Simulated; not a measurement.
Input:

Input:
```yaml
crystal:
  periodic: [false, false, false]
  atoms:
    - {symbol: V, position_ang: [-0.02850998, -0.00848600, -1.69002479]}
    - {symbol: C, position_ang: [-0.02976593, 0.01467537, 0.18024538]}
    - {symbol: C, position_ang: [0.01816915, 0.02014196, 1.45434203]}
basis:
  gaussian:
    orbitals: def2-TZVP
hamiltonian:
  xc: b3lyp
  dispersion: d3bj
magnetization: {spin_polarized: true, initial_magnetization: 3}
relax: {f_tol: 0.002, max_steps: 150}
```

Question: Predict the final energy.

Answer: -1020.07201 Eh (B3LYP-D3(BJ)/def2-TZVP). The near-linear V–C–C start bends during the relaxation, and this is the energy of the resulting triangular quartet VC2, with V bound side-on to the C2 unit. The basis has 107 functions.
